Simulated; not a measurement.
Geometry (Å), basis def2-TZVPD:
```xyz
9

O      1.82377     0.45158    -0.55971
C      0.56648     0.23713    -0.16650
C     -0.59100     0.88362    -0.46917
C     -1.64150     0.11178     0.13639
C     -1.03474    -0.99241     0.64506
O      0.31993    -0.89368     0.56137
H      2.43198    -0.01369     0.03016
H     -0.68396     1.77231    -1.06874
H     -2.69300     0.33745     0.15060
```

Output of a run of the program:

```
Functional definition: HSE06
integrals: 0.22 GiB planned
1217 factors; their error is unknown
integrals: 0.26 GiB planned
125 factors; integrals over basis functions are off by at most 7.1e-7 eV
0.44 GiB of the device are held for the grids
1.71 GiB of device memory are held for the factors and their scratch space
mean field: 1.73 GiB planned
mean field evaluation 1: about -8272.6942 eV, gradient 4.4e1 eV
mean field evaluation 2: about -8266.2281 eV, gradient 5.6e1 eV
mean field evaluation 4: about -8280.6946 eV, gradient 5.1e0 eV
mean field evaluation 8: about -8280.8205 eV, gradient 3.1e-1 eV
mean field evaluation 16: about -8280.8287 eV, gradient 1.3e-2 eV
mean field evaluation 32: about -8280.8142 eV, gradient 7.3e-1 eV
mean field -8280.82872739 eV, -304.3148427842 hartree, gradient 2.1e-5 eV, S^2 0.758693; 2 other end points of the search recorded, 0 dependent functions left out
the calculation of the forces begins
reference -8280.82877763 eV, -304.3148446304 hartree; 22, 21 occupied and 233, 234 virtual orbitals, 1217 factors
Total energy: -8280.82877763 eV, -304.3148446304 hartree
Atom 0 at     1.823770     0.451580    -0.559712 Å, force    -0.145647    -0.095547     0.169699 eV/Å
Atom 1 at     0.566476     0.237129    -0.166497 Å, force    -0.148340    -0.217779     0.075867 eV/Å
Atom 2 at    -0.590999     0.883623    -0.469173 Å, force     0.154023    -0.220560     0.181323 eV/Å
Atom 3 at    -1.641501     0.111782     0.136392 Å, force     0.147637    -0.264586     0.008505 eV/Å
Atom 4 at    -1.034742    -0.992405     0.645062 Å, force     0.433115     0.572270    -0.120607 eV/Å
Atom 5 at     0.319927    -0.893685     0.561372 Å, force    -0.258216     0.115865    -0.210855 eV/Å
Atom 6 at     2.431977    -0.013694     0.030163 Å, force    -0.099779     0.052718    -0.067220 eV/Å
Atom 7 at    -0.683957     1.772306    -1.068742 Å, force    -0.012413     0.061324    -0.017866 eV/Å
Atom 8 at    -2.693002     0.337450     0.150600 Å, force    -0.070379    -0.003706    -0.018846 eV/Å
Dipole moment:     0.172507     0.163475     0.058762 e Å
```

Write an input that produces this run.

Several could match; the one computed here: 
Input:
```yaml
crystal:
  periodic: [false, false, false]
  atoms:
    - {symbol: O, position_ang: [1.82377042, 0.45158000, -0.55971223]}
    - {symbol: C, position_ang: [0.56647575, 0.23712889, -0.16649725]}
    - {symbol: C, position_ang: [-0.59099930, 0.88362325, -0.46917311]}
    - {symbol: C, position_ang: [-1.64150071, 0.11178219, 0.13639182]}
    - {symbol: C, position_ang: [-1.03474199, -0.99240502, 0.64506166]}
    - {symbol: O, position_ang: [0.31992705, -0.89368484, 0.56137238]}
    - {symbol: H, position_ang: [2.43197705, -0.01369368, 0.03016258]}
    - {symbol: H, position_ang: [-0.68395710, 1.77230600, -1.06874225]}
    - {symbol: H, position_ang: [-2.69300218, 0.33745049, 0.15059984]}
basis:
  gaussian:
    orbitals: def2-TZVPD
hamiltonian:
  xc: {name: HSE06}
magnetization: {spin_polarized: true, initial_magnetization: 1}
output: {forces: true}
```
